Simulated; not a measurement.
Reaction (formal exchange of groups at the Se–Si bond): `CO[SiH2][SeH]` + `C[SiH2]N` → `C[SiH](N)[SeH]` + `CO[SiH3]`

Computed with an electronic-structure code on PBE0-D4/def2-TZVP structures; ΔE is electronic, products minus reactants. CCSD(T)/CBS adds triple-zeta CCSD(T) − MP2 to the extrapolated MP2 energy (def2 sets, frozen cores). DFT in def2-TZVPP. For Se outer-core shells are correlated without core-valence functions, which leaves a few kJ/mol of doubt a bond. Scalar relativity is left out up to krypton. One conformer a species, not always the lowest.

Question: Is it downhill or uphill in electronic energy at CCSD(T)/CBS, and by how much? (Estimate.)

Answer: Computed: Downhill: ΔE = -2.0 kcal/mol.

Question: What do these levels give: ωB97M-V, HF/def2-TZVPP, SCS-MP2/def2-TZVPP, CCSD(T)/def2-TZVPP, HF/def2-QZVPP, MP2/def2-QZVPP? (An estimate is asked.)

Answer: Computed: ωB97M-V -2.0, HF/def2-TZVPP -1.8, SCS-MP2/def2-TZVPP -2.2, CCSD(T)/def2-TZVPP -2.0, HF/def2-QZVPP -1.7, MP2/def2-QZVPP -2.3 kcal/mol.

Largest T1 diagnostic among the species: 0.011.

The D4 term adds −0.8 kcal/mol with B3LYP and −0.4 kcal/mol with PBE0; it sums over pairs of atoms, weighted by their polarisabilities, and B3LYP, whose exchange is more repulsive, gets the larger term.

B3LYP here is the variant with VWN-RPA as its local correlation; programs differ in this.

Wall times of runs on species here (9 to 11 atoms): PBE0-D4/def2-TZVPP single point (4 runs), 2.5 to 3.1 s each; PBE0-D4/def2-TZVP vibrational analysis (3 runs), 80 s to 2.2 min each. They ran on 2 to 4 threads of Arm Neoverse V1 or Arm Neoverse V2 (where recorded). Some hosts were shared, so the times are rough. The program was a development build.
